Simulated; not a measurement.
Program: an electronic-structure code.

The input (input.yaml):

```yaml
crystal:
  periodic: [false, false, false]
  atoms:
    - { symbol: O, position_ang: [-2.340882, 0.078952, 1.995775] }
    - { symbol: Si, position_ang: [-0.869546, -0.748773, 1.589503] }
    - { symbol: Si, position_ang: [0.23975, 0.54336, -0.065439] }
    - { symbol: Si, position_ang: [1.975664, -0.483243, -1.290571] }
    - { symbol: S, position_ang: [-1.526359, 1.025743, -1.437449] }
    - { symbol: H, position_ang: [-2.866064, 0.49292, 1.285008] }
    - { symbol: H, position_ang: [-0.084505, -0.837617, 2.861881] }
    - { symbol: H, position_ang: [-1.10871, -2.134565, 1.040763] }
    - { symbol: H, position_ang: [0.693998, 1.860694, 0.511369] }
    - { symbol: H, position_ang: [2.458187, 0.435628, -2.376636] }
    - { symbol: H, position_ang: [3.125463, -0.804544, -0.374236] }
    - { symbol: H, position_ang: [1.470076, -1.756762, -1.903779] }
    - { symbol: H, position_ang: [-1.146772, 2.293407, -1.821489] }
basis:
  gaussian: { orbitals: "6-31G" }
hamiltonian:
  xc: r2scan
  dispersion: d4
neb:
  order_check: false
  images: 7
  f_tol: 0.05
  max_iterations: 8
  spring: 0.1
  final_atoms:
    - { symbol: O, position_ang: [-2.21720545, -0.38328219, 1.46624109] }
    - { symbol: Si, position_ang: [-0.4314868, -1.31554592, 1.73785979] }
    - { symbol: Si, position_ang: [0.47967372, 0.31086023, 0.08533635] }
    - { symbol: Si, position_ang: [2.14094813, -0.40307306, -1.42340332] }
    - { symbol: S, position_ang: [-1.46549989, 0.71116696, -1.2046315] }
    - { symbol: H, position_ang: [-2.30033609, 0.10292592, 0.57733969] }
    - { symbol: H, position_ang: [-0.06798958, -0.35946359, 2.91725042] }
    - { symbol: H, position_ang: [-3.0345763, -0.8244888, 1.75746984] }
    - { symbol: H, position_ang: [0.80951225, 1.73255174, 0.51002625] }
    - { symbol: H, position_ang: [2.41004823, 0.6444163, -2.4702677] }
    - { symbol: H, position_ang: [3.42386156, -0.66346724, -0.67682781] }
    - { symbol: H, position_ang: [1.71855317, -1.6751649, -2.10270384] }
    - { symbol: H, position_ang: [-1.44520295, 2.08776456, -1.15898925] }
  initial_path:
    images:
      - { positions_ang: [[-2.340882, 0.078952, 1.995775], [-0.869546, -0.748773, 1.589503], [0.23975, 0.54336, -0.065439], [1.975664, -0.483243, -1.290571], [-1.526359, 1.025743, -1.437449], [-2.866064, 0.49292, 1.285008], [-0.084505, -0.837617, 2.861881], [-1.10871, -2.134565, 1.040763], [0.693998, 1.860694, 0.511369], [2.458187, 0.435628, -2.376636], [3.125463, -0.804544, -0.374236], [1.470076, -1.756762, -1.903779], [-1.146772, 2.293407, -1.821489]] }
      - { positions_ang: [[-2.27444881, 0.05741149, 1.94048249], [-0.83899801, -0.72860394, 1.48196285], [0.24714577, 0.59060528, -0.14209831], [2.00076762, -0.49486901, -1.27488949], [-1.4169257, 1.11186338, -1.55022834], [-2.89095526, 0.29040116, 1.32618323], [-0.01614668, -0.87285096, 2.72019154], [-1.26367337, -1.90804465, 1.21534013], [0.72693622, 1.88848065, 0.47203584], [2.54118054, 0.38328512, -2.33373335], [3.07399123, -0.84623407, -0.31183444], [1.47387999, -1.75691542, -1.89404091], [-1.34245355, 2.25067097, -1.63467125]] }
      - { positions_ang: [[-2.20801563, 0.03587099, 1.88518999], [-0.80845002, -0.70843488, 1.37442271], [0.25454154, 0.63785055, -0.21875761], [2.02587124, -0.50649502, -1.25920797], [-1.30749241, 1.19798377, -1.66300767], [-2.91584652, 0.08788232, 1.36735845], [0.05221164, -0.90808492, 2.57850207], [-1.41863674, -1.68152431, 1.38991726], [0.75987445, 1.91626731, 0.43270267], [2.62417408, 0.33094224, -2.29083071], [3.02251946, -0.88792414, -0.24943287], [1.47768398, -1.75706885, -1.88430282], [-1.53813509, 2.20793493, -1.44785349]] }
      - { positions_ang: [[-2.14158244, 0.01433048, 1.82989748], [-0.77790202, -0.68826582, 1.26688256], [0.26193732, 0.68509583, -0.29541692], [2.05097487, -0.51812102, -1.24352646], [-1.19805911, 1.28410415, -1.77578701], [-2.94073778, -0.11463652, 1.40853368], [0.12056996, -0.94331888, 2.43681261], [-1.57360012, -1.45500396, 1.56449439], [0.79281267, 1.94405396, 0.39336951], [2.70716763, 0.27859936, -2.24792806], [2.97104769, -0.92961421, -0.18703131], [1.48148798, -1.75722227, -1.87456472], [-1.73381664, 2.1651989, -1.26103574]] }
      - { positions_ang: [[-2.07514925, -0.00721003, 1.77460497], [-0.74735403, -0.66809676, 1.15934241], [0.26933309, 0.7323411, -0.37207623], [2.07607849, -0.52974703, -1.22784494], [-1.08862581, 1.37022454, -1.88856635], [-2.96562904, -0.31715536, 1.44970891], [0.18892828, -0.97855285, 2.29512314], [-1.72856349, -1.22848361, 1.73907153], [0.82575089, 1.97184062, 0.35403634], [2.79016117, 0.22625649, -2.20502542], [2.91957593, -0.97130428, -0.12462975], [1.48529197, -1.75737569, -1.86482663], [-1.92949818, 2.12246286, -1.07421799]] }
      - { positions_ang: [[-2.1106633, -0.10122807, 1.697514], [-0.66838722, -0.82995905, 1.30397176], [0.32191825, 0.62697088, -0.25772308], [2.0922959, -0.49807854, -1.27673454], [-1.18284433, 1.20546014, -1.71758263], [-2.7993058, -0.21213504, 1.2316166], [0.12469881, -0.82378053, 2.45065496], [-2.05506669, -1.12748491, 1.7436711], [0.82169123, 1.9120184, 0.39303382], [2.69513293, 0.33079644, -2.27133599], [3.04564734, -0.89434502, -0.26267927], [1.54360727, -1.736823, -1.92429593], [-1.80842437, 2.11378829, -1.0954108]] }
      - { positions_ang: [[-2.14617735, -0.19524611, 1.62042303], [-0.58942042, -0.99182134, 1.4486011], [0.37450341, 0.52160067, -0.14336994], [2.10851331, -0.46641005, -1.32562413], [-1.27706285, 1.04069575, -1.54659892], [-2.63298257, -0.10711472, 1.0135243], [0.06046935, -0.66900822, 2.60618678], [-2.38156989, -1.02648621, 1.74827068], [0.81763157, 1.85219618, 0.43203129], [2.6001047, 0.43533639, -2.33764656], [3.17171874, -0.81738576, -0.40072878], [1.60192257, -1.7162703, -1.98376524], [-1.68735057, 2.10511371, -1.11660362]] }
      - { positions_ang: [[-2.1816914, -0.28926415, 1.54333206], [-0.51045361, -1.15368363, 1.59323044], [0.42708856, 0.41623045, -0.02901679], [2.12473072, -0.43474155, -1.37451373], [-1.37128137, 0.87593136, -1.37561521], [-2.46665933, -0.0020944, 0.795432], [-0.00376012, -0.5142359, 2.7617186], [-2.7080731, -0.92548751, 1.75287026], [0.81357191, 1.79237396, 0.47102877], [2.50507646, 0.53987635, -2.40395713], [3.29779015, -0.7404265, -0.5387783], [1.66023787, -1.6957176, -2.04323454], [-1.56627676, 2.09643914, -1.13779643]] }
      - { positions_ang: [[-2.21720545, -0.38328219, 1.46624109], [-0.4314868, -1.31554592, 1.73785979], [0.47967372, 0.31086023, 0.08533635], [2.14094813, -0.40307306, -1.42340332], [-1.46549989, 0.71116696, -1.2046315], [-2.30033609, 0.10292592, 0.57733969], [-0.06798958, -0.35946359, 2.91725042], [-3.0345763, -0.8244888, 1.75746984], [0.80951225, 1.73255174, 0.51002625], [2.41004823, 0.6444163, -2.4702677], [3.42386156, -0.66346724, -0.67682781], [1.71855317, -1.6751649, -2.10270384], [-1.44520295, 2.08776456, -1.15898925]] }
  n_images: 5
```

Launched with:

```bash
$ dft run input.yaml --threads 2 --pin off --max-ram 3072MiB --backend cpu --events-out ev --progress --plain --runs-dir out
```

Q: Does this input run?

A: The input was rejected before any iteration.

```
Error: YAML parse error: error: line 53 column 3: unknown field `n_images`, expected one of images, spring, climbing, order_check, relax_end_points, f_tol, exx_force_gate, max_iterations, max_displacement, density_extrapolation, optimiser, initial_path, freeze_fraction, magnetization_jump, magnetization_bend, levels_near_fermi, parallel_images, constraints, final_atoms
  --> <input>:53:3
   |
51 |       - { positions_ang: [[-2.1816914, -0.28926415, 1.54333206], [-…
52 |       - { positions_ang: [[-2.21720545, -0.38328219, 1.46624109], […
53 |   n_images: 5
   |   ^ unknown field `n_images`, expected one of images, spring, climbing, order_check, relax_end_points, f_tol, exx_force_gate, max_iterations, max_displacement, density_extrapolation, optimiser, initial_path, freeze_fraction, magnetization_jump, magnetization_bend, levels_near_fermi, parallel_images, constraints, final_atoms
```

Timing: the r2SCAN-D4/6-31G path search behind this (13 atoms in its input) lasted 0.02 s of wall time on 2 threads of Arm Neoverse V2. The host was shared, and the program was a development build.
